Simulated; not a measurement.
C2H8N2Si (`C[SiH2]C(=N)N`). Total charge 0; spin multiplicity 1. Geometry: relaxed with PBE0-D4/def2-TZVP. It is one conformer, not always the lowest.

```xyz
13

C     1.943   -0.455    0.626
Si    0.762    0.396   -0.530
C    -1.021   -0.125   -0.126
N    -1.152   -1.322    0.299
N    -2.027    0.765   -0.385
H     2.981   -0.275    0.338
H     1.799   -0.106    1.650
H     1.746   -1.528    0.604
H     1.029    0.047   -1.951
H     0.844    1.884   -0.419
H    -2.131   -1.571    0.469
H    -1.807    1.740   -0.489
H    -2.966    0.550   -0.087
```

**Question.** What is the dipole moment at r2SCAN/def2-TZVPP? (Best estimate.)

**Answer.** The calculation gave: 2.63 D, with components (-1.49, 2.14, 0.32) D in this frame, pointing from negative to positive charge.

**Question.** And with PBE, B3LYP, ωB97M-V? (Best estimate.)

**Answer.** Computed: PBE 2.57 D, B3LYP 2.63 D, ωB97M-V 2.63 D.

**Question.** Give the Mulliken charges with r2SCAN, B3LYP, ωB97M-V in def2-TZVPP. (An estimate is asked.)

**Answer.** The calculation gave: 
```json
{"atom": "C1", "r2SCAN": "-0.30", "B3LYP": "-0.38", "ωB97M-V": "-0.44"}
{"atom": "Si2", "r2SCAN": "0.37", "B3LYP": "0.38", "ωB97M-V": "0.30"}
{"atom": "C3", "r2SCAN": "0.13", "B3LYP": "0.07", "ωB97M-V": "0.09"}
{"atom": "N4", "r2SCAN": "-0.38", "B3LYP": "-0.33", "ωB97M-V": "-0.32"}
{"atom": "N5", "r2SCAN": "-0.32", "B3LYP": "-0.27", "ωB97M-V": "-0.24"}
{"atom": "H6", "r2SCAN": "0.07", "B3LYP": "0.10", "ωB97M-V": "0.11"}
{"atom": "H7", "r2SCAN": "0.08", "B3LYP": "0.10", "ωB97M-V": "0.12"}
{"atom": "H8", "r2SCAN": "0.10", "B3LYP": "0.13", "ωB97M-V": "0.14"}
{"atom": "H9", "r2SCAN": "-0.08", "B3LYP": "-0.08", "ωB97M-V": "-0.03"}
{"atom": "H10", "r2SCAN": "-0.10", "B3LYP": "-0.10", "ωB97M-V": "-0.06"}
{"atom": "H11", "r2SCAN": "0.11", "B3LYP": "0.10", "ωB97M-V": "0.07"}
{"atom": "H12", "r2SCAN": "0.18", "B3LYP": "0.16", "ωB97M-V": "0.14"}
{"atom": "H13", "r2SCAN": "0.15", "B3LYP": "0.14", "ωB97M-V": "0.11"}
```

B3LYP here is the variant with VWN-RPA as its local correlation; programs differ in this.

Wall times of runs on this molecule (13 atoms): PBE0-D4/def2-TZVPP single point, 3.1 s; wB97M-V/def2-TZVPP single point, 13 s; PBE0-D4/def2-TZVP relaxation, 44 s. They ran on 4 threads of Arm Neoverse V1. The hosts were shared, so the times are rough. The program was a development build.
